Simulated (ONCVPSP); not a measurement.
# How hard is this Sb (Z = 51) ONCV potential?

antimony, optimised norm-conserving Vanderbilt (ONCV), made with ONCVPSP 4.0.1 (Wu-Cohen, scalar-relativistic). Core [Ar] 3d10 4s2, reference 4p6 4d10 5s1.75 5p3.25. Waves: 5s: rc 1.85 bohr, ncon 3, nbas 7, qcut 3.6 1/bohr, 1 projector; 4p+5p: rc 1.40 bohr, ncon 3, nbas 8, qcut 10.2 1/bohr, 2 projectors; 4d: rc 1.20 bohr, ncon 4, nbas 9, qcut 14.9 1/bohr, 2 projectors, debl 3.7 Ha. Local part: polynomial inside 0.85 bohr (lpopt 5, dvloc0 -1 Ha). Core correction: polynomial model core, fcfact 0.6.

Task: For each optimised wave give the share of its norm inside rc, the residual kinetic energy above qcut (Ha) and the cutoffs (Ha) for errors of 10, 1, 0.1 and 0.01 mHa per electron.

Result:

```tsv
wave	norm inside rc	residual KE	10 mHa	1 mHa	0.1 mHa	0.01 mHa
5s	0.345	1.3e-03	4.7	7.2	32.7	53.0
4p	0.951	7.7e-08	21.0	26.1	30.2	33.7
5p	0.049	1.0e-07	15.9	21.4	25.7	33.0
4d	0.712	5.8e-09	40.9	53.5	65.6	76.7
d projector 2	0.058	1.2e-09	35.5	48.7	61.4	72.8
```

The occupied waves need 53 Ha and 66 Ha for 1 and 0.1 mHa. Note: ghosts flagged at negative energy: s at -493.8 eV, s at -0.21 eV; no localised positive-energy state flagged. A true bound ghost makes a file unfit for plane-wave use. 2 of 4 tests not solved or not reliable.

Timing: the ONCVPSP run behind this took 2.8 s of wall time on one thread (processor not recorded).
